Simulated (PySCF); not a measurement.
Species: Ge(NMe2)2H2, `[H][Ge]([H])([N](C)C)[N](C)C`. The columns A, B, C and D hold Mulliken, IAO, Hirshfeld and ESP-fitted charges (e) of one PBE0/pcSseg-1 (pcSseg-2 on Ge) density (PySCF), in a shuffled order. Coordinates in Å (PBE0-D3(BJ)/def2-SVP); the density's dipole moment is (0.70, 0.00, 0.49) D.

| atom | x | y | z | A | B | C | D |
| --- | --- | --- | --- | --- | --- | --- | --- |
| Ge1 | -1.087 | 0.002 | -0.758 | +0.406 | +0.823 | +0.497 | +0.096 |
| N2 | -1.219 | 0.040 | 1.076 | -0.187 | -0.473 | -0.723 | -0.068 |
| C3 | -0.950 | 1.258 | 1.790 | -0.074 | -0.289 | -0.070 | -0.414 |
| C4 | -0.981 | -1.155 | 1.838 | -0.074 | -0.289 | -0.070 | -0.381 |
| H5 | -1.561 | 1.318 | 2.711 | +0.035 | +0.128 | +0.106 | +0.130 |
| H6 | -1.205 | 2.135 | 1.174 | +0.040 | +0.136 | +0.119 | +0.150 |
| H7 | 0.111 | 1.367 | 2.100 | +0.026 | +0.107 | +0.092 | +0.141 |
| H8 | -1.258 | -2.049 | 1.257 | +0.040 | +0.136 | +0.119 | +0.141 |
| H9 | 0.077 | -1.278 | 2.155 | +0.026 | +0.107 | +0.092 | +0.132 |
| H10 | -1.595 | -1.164 | 2.760 | +0.035 | +0.128 | +0.106 | +0.121 |
| N11 | 0.601 | -0.037 | -1.487 | -0.187 | -0.473 | -0.725 | -0.069 |
| C12 | 1.401 | 1.157 | -1.516 | -0.074 | -0.289 | -0.070 | -0.397 |
| C13 | 1.361 | -1.257 | -1.485 | -0.074 | -0.289 | -0.069 | -0.397 |
| H14 | 2.063 | 1.269 | -0.630 | +0.026 | +0.108 | +0.093 | +0.136 |
| H15 | 0.763 | 2.053 | -1.566 | +0.040 | +0.136 | +0.118 | +0.148 |
| H16 | 2.055 | 1.172 | -2.409 | +0.035 | +0.128 | +0.106 | +0.124 |
| H17 | 0.693 | -2.133 | -1.516 | +0.040 | +0.136 | +0.119 | +0.146 |
| H18 | 2.015 | -1.315 | -2.376 | +0.035 | +0.128 | +0.106 | +0.125 |
| H19 | 2.018 | -1.370 | -0.596 | +0.026 | +0.107 | +0.093 | +0.136 |
| H20 | -1.726 | 1.311 | -1.250 | -0.070 | -0.103 | -0.019 | -0.001 |
| H21 | -1.763 | -1.306 | -1.200 | -0.069 | -0.103 | -0.019 | +0.001 |

Q: Which column most likely holds the ESP-fitted charges?

A: D. Σ q r misses the density's dipole by 0.07 D (D), 0.83 D (C), 1.11 D (A), 1.12 D (B). Charges fitted to the outside potential are the only set here that is tied to the molecule's multipoles.

Q: And the Hirshfeld charges?

A: A. The mean sizes are 0.077 e (A), 0.164 e (D), 0.168 e (C), 0.220 e (B), and Hirshfeld charges are commonly the smallest of these schemes.

As computed, A = Hirshfeld, B = IAO, C = Mulliken, D = ESP-fitted. Hydrogens on carbon: Hirshfeld +0.03 to +0.04, IAO +0.11 to +0.14, Mulliken +0.09 to +0.12, ESP-fitted +0.12 to +0.15 e.

The Mulliken scheme gives each basis function's population to the atom it is centred on and halves the overlap population of two atoms between them. The ESP scheme is a least-squares fit of atom-centred charges to the potential on four shells outside the van der Waals surface, with the total charge fixed.

Geometry: PBE0-D3(BJ)/def2-SVP, one conformer, isolated molecule. The calculation is non-relativistic, for germanium too.

The run behind these numbers computed NMR shieldings as well. Time: 33 s wall, 84 s CPU (grids of density and orbitals included); peak memory 2.0 GiB. Hardware: 2 threads, AMD EPYC 7B13 (x86_64) (shared host).
